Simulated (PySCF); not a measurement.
AsBH5N.
Structure used (GFN2-xTB), in Å, numbered top down from 1:
```xyz
8
AsBH5N angstrom
N     -1.4350   -0.1307   -0.2909
B     -0.1848   -0.2475    0.2812
As     1.4397    0.5508   -0.6560
H     -2.2815   -0.4904    0.1218
H     -1.6087    0.3280   -1.1725
H     -0.1144   -0.8067    1.3137
H      2.3642   -0.5398   -0.1842
H      1.8295    1.3458    0.5624
```

The closed-shell SCF was solved with PySCF and density fitting under several settings on one GFN2-xTB geometry (grid level 2 and gas phase unless stated).

| settings | basis functions | SCF cycles | E (Eh) | HOMO (eV) | LUMO (eV) | dipole (D) |
| --- | --- | --- | --- | --- | --- | --- |
| PBE0/pcSseg-1 | 100 | 11 | -2317.8955 | -6.91 | -0.20 | 2.53 |
| PBE0/def2-SVPD | 118 | 10 | -2317.8135 | -6.90 | -0.31 | 2.42 |
| PBE0/ANO-RCC-VDZP, start guess huckel, energy threshold 1e-07 Eh | 80 | 8 | -2302.4772 | -6.89 | -0.16 | 2.54 |
| KT2/def2-TZVPP | 180 | 12 | -2328.9065 | -5.85 | -1.23 | 2.41 |
| LDA/def2-SVPD, fitting basis def2-qzvpp-jkfit, energy threshold 1e-11 Eh | 118 | 12 | -2314.1448 | -5.90 | -1.47 | 2.45 |

Task: Estimate the row for these settings: PBE0/def2-TZVP.

Result: 
```tsv
settings	basis functions	SCF cycles	E (Eh)	HOMO (eV)	LUMO (eV)	dipole (D)
PBE0/def2-TZVP	140	11	-2318.1721	-6.89	-0.26	2.45
```

Task: Over all rows, what range does the HOMO–LUMO gap span?

Result: From 4.43 eV (LDA/def2-SVPD, fitting basis def2-qzvpp-jkfit, energy threshold 1e-11 Eh) to 6.73 eV (PBE0/ANO-RCC-VDZP, start guess huckel, energy threshold 1e-07 Eh). The functional of the narrowest has no exact exchange, that of the widest 25 % exact exchange.

Task: And the dipole moment?

Result: From 2.41 D (KT2/def2-TZVPP) to 2.54 D (PBE0/ANO-RCC-VDZP, start guess huckel, energy threshold 1e-07 Eh); the largest is 1.05 times the smallest, and the median is 2.45 D.

Task: Compare two rows with the functional PBE0: PBE0/pcSseg-1 and PBE0/ANO-RCC-VDZP, start guess huckel, energy threshold 1e-07 Eh. Which energy is lower, and by how much?

Result: PBE0/pcSseg-1 (100 functions) lies 15.4183 Eh or 9675 kcal/mol below PBE0/ANO-RCC-VDZP, start guess huckel, energy threshold 1e-07 Eh (80 functions).

Cycle counts include a coarse-grid stage where the run had one. KT2 was designed for NMR shieldings or shifts; total energies of different functionals aren't comparable. ANO-RCC sets were contracted for a scalar-relativistic Hamiltonian, but ran non-relativistically here.

One conformer stands for the species.

Wall time of the runs with 8 atoms in the input: TDDFT LDA/def2-SVPD, 8.6 s; TDDFT PBE0/def2-SVPD, 15 s; PBE0/pcSseg-1 NMR shielding, 18 s; PBE0/ANO-RCC-VDZP NMR shielding, 21 s; TDDFT KT2/def2-TZVPP, 28 s; PBE0/def2-TZVP indirect spin-spin coupling, 36 s. They ran on one thread of Arm Neoverse N1 or Intel Xeon at 2.5 GHz. This isn't a like-for-like benchmark. The hosts were shared with other jobs, which can slow a run.
